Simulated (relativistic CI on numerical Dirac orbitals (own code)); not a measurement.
Computed by Dirac-Coulomb-Breit CI, KLI orbitals optimised for each configuration, model QED, unscaled Slater integrals (own radial code, finite nucleus).

The strongest absorption lines from the ground level of an ion, among the configurations computed and to levels below about 93.6 eV (vacuum wavelength in Å, gf): 132.83 (0.42), 133.91 (1.4), 135.21 (0.23), 139.02 (0.33), 140.80 (0.88), 140.92 (0.63), 142.47 (0.57), 143.37 (0.35).

Task: Which ion is it?
A. Fr¹³⁺
B. Ac¹⁵⁺
C. Fr¹⁵⁺
D. Fr¹¹⁺

Result: A. Fr¹³⁺ has 74 electrons and the ground level 5s2 5p6 5d6 5D_4; the strongest line goes to 5s2 5p6 5d5 6p 5P°_3. The pattern of lines fixes the number of electrons, and along that sequence the line energies rise steadily with the charge (about as its square where n changes within one kind of shell, about linearly where n is kept but much faster in heavy ions where fine structure, which grows about as Z⁴, sets the gap, and irregularly where shells cross), which fixes Z. Configurations outside the model, such as inner-shell arrays, can give stronger lines. At this charge energies of transitions that change n are usually good to better than 1 %, and those within a shell (Δn = 0) to a few per cent. Terms inside the open d or f shell come out 10 to 20 % too wide with unscaled integrals. Levels and lines within the n = 5 or 6 shells can be off by up to 10 % or somewhat more, and those that change n by about 2 %, since core polarisation is missing.

LS names give the leading component of a level, which can be under half, so a name can repeat, a term be missing and a line seem to break the LS rules.

Timing: the calculation behind this needed 3.9 s of wall time on one thread (processor not recorded).
